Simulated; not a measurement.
# A basis-limit estimate, worked out

An elementary step of C₂H₈AlCl, closed shell (CH₄AlCl ([CH3][AlH][Cl]) + CH₄ → C₂H₆AlCl ([CH3][Al]([CH3])[Cl]) + H₂; bonds formed: Al1–C6, H2–H5; bonds broken: Al1–H2, H5–C6). “Start” is the structure reached by relaxing down from the saddle towards the reactants; PBE0-D4/def2-TZVP structures. The saddle:

```json
{"atom": "Al1", "x (Å)": "-0.3207", "y (Å)": "0.6427", "z (Å)": "0.1926"}
{"atom": "H2", "x (Å)": "1.1693", "y (Å)": "1.1660", "z (Å)": "0.9202"}
{"atom": "C3", "x (Å)": "-0.2449", "y (Å)": "0.6180", "z (Å)": "-1.7409"}
{"atom": "Cl4", "x (Å)": "-1.9086", "y (Å)": "1.4596", "z (Å)": "1.3145"}
{"atom": "H5", "x (Å)": "0.9560", "y (Å)": "0.1415", "z (Å)": "1.1157"}
{"atom": "C6", "x (Å)": "0.2850", "y (Å)": "-1.1820", "z (Å)": "1.0669"}
{"atom": "H7", "x (Å)": "0.7122", "y (Å)": "0.2245", "z (Å)": "-2.0913"}
{"atom": "H8", "x (Å)": "-1.0389", "y (Å)": "-0.0099", "z (Å)": "-2.1553"}
{"atom": "H9", "x (Å)": "-0.3695", "y (Å)": "1.6216", "z (Å)": "-2.1555"}
{"atom": "H10", "x (Å)": "0.6807", "y (Å)": "-1.3548", "z (Å)": "2.0712"}
{"atom": "H11", "x (Å)": "0.8358", "y (Å)": "-1.7971", "z (Å)": "0.3531"}
{"atom": "H12", "x (Å)": "-0.7565", "y (Å)": "-1.5302", "z (Å)": "1.1090"}
```

Program: an electronic-structure code. Basis: def2-TZVPP and def2-QZVPP. Cores are frozen in the correlated methods.

Energies in eV:

| quantity | saddle | start |
| --- | --- | --- |
| Hartree–Fock, triple zeta (X = 3) | -21275.44691 | -21277.64044 |
| Hartree–Fock, quadruple zeta (X = 4) | -21276.11242 | -21278.29930 |
| MP2 correlation, X = 3 | -18.33907 | -17.74016 |
| MP2 correlation, X = 4 | -19.70688 | -19.09198 |
| CCSD(T) correlation, X = 3 | -20.62261 | -20.07291 |

**Question.** Work out the barrier at the basis limit: extrapolate Hartree–Fock as E(X) = E∞ + A exp(−7.88 √X) and the MP2 correlation as E(X) = E∞ + B X^−2.97 (the exponents that Neese and Valeev fitted for def2-TZVPP and QZVPP), then add CCSD(T) − MP2 in triple zeta.

**Answer.** Each step is linear, so take the differences first (saddle − start): Hartree–Fock 2.19353 (X = 3) and 2.18688 (X = 4); MP2 correlation -0.59891 and -0.61490; CCSD(T) correlation -0.54970.
Two points give E∞ = E(4) + w [E(4) − E(3)], with w = 1/(exp(7.88 (2 − √3)) − 1) = 0.1377 for Hartree–Fock and w = 1/((4/3)^2.97 − 1) = 0.7407 for the correlation.
Hartree–Fock: 2.18688 + 0.1377 × (-0.00665) = 2.1860 eV.
MP2 correlation: -0.61490 + 0.7407 × (-0.01599) = -0.6267 eV.
CCSD(T) − MP2: -0.54970 − (-0.59891) = 0.0492 eV.
Sum: 2.1860 + (-0.6267) + 0.0492 = 1.6085 eV, or 37.09 kcal/mol. Plain CCSD(T) in triple zeta gives 1.6438 eV, so the larger basis shifts the result by -0.0353 eV.

The T1 diagnostic stays at or below 0.010.

Labels in which every atom is bracketed show which atoms are joined, not bond orders.

For scale, one of the runs: CCSD(T)/def2-TZVPP, 258 basis functions, launched by `dft run in.yaml --threads 4 --pin off --events-out ev --progress --plain --max-ram 9574MiB`. The run took 120 s on 4 CPU threads of an Arm Neoverse V1 (shared host), with 5.6 GiB of host memory at its peak.
